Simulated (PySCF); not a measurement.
States of one metal complex from SC-NEVPT2 in the d shell, PySCF, above the ground state:

| 2S+1 | degeneracy | energy / cm⁻¹ | f (electric dipole) |
| --- | --- | --- | --- |
| 4 | 1 | 0 | – |
| 2 | 2 | 12028 | – |
| 2 | 3 | 12713 | – |
| 2 | 3 | 18708 | – |
| 4 | 3 | 24984 | 0 |
| 4 | 3 | 32099 | 0 |
| 2 | 1 | 34349 | – |
| 2 | 3 | 36995 | – |
| 2 | 3 | 37440 | – |
| 2 | 2 | 37787 | – |
| 2 | 3 | 42578 | – |
| 2 | 3 | 44827 | – |

Task: Which of these complexes, all computed at model or optimised geometries, gave the data?
A. [Co(SH)4]2- (d7, tetrahedral)
B. [V(CN)6]4- (d3, octahedral)
C. [CoBr5]3- (d7, square pyramidal)
D. CoBr2 (d7, linear)

Result: B. [V(CN)6]4- (d3, octahedral) has 4A2g, then 2Eg at 12028, 2T1g at 12713 cm⁻¹ (NEVPT2). The others: [Co(SH)4]2- (d7, tetrahedral) has 4B (from 4A2), then 4E (from 4T2) at 2797, 4B (from 4T2) at 6126 cm⁻¹ (NEVPT2); [CoBr5]3- (d7, square pyramidal) has 4E, then 4A2 at 383, 4B2 at 1876 cm⁻¹ (NEVPT2); CoBr2 (d7, linear) has 4Φg, then 4Δg at 833, 4Πg at 1653 cm⁻¹ (NEVPT2).

On [V(CN)6]4-: NEVPT2 lifts 4T2g from 19146 to 24984 cm⁻¹; on the d shell alone it tends to overshoot states that fill the eg-type orbitals.

Run times: 4 timed runs behind this (inputs of 3 to 13 atoms) took 7.1 to 43 s of wall time each, on one thread of Arm Neoverse V2 or Intel Xeon Platinum 8488C. The hosts were shared with other jobs.
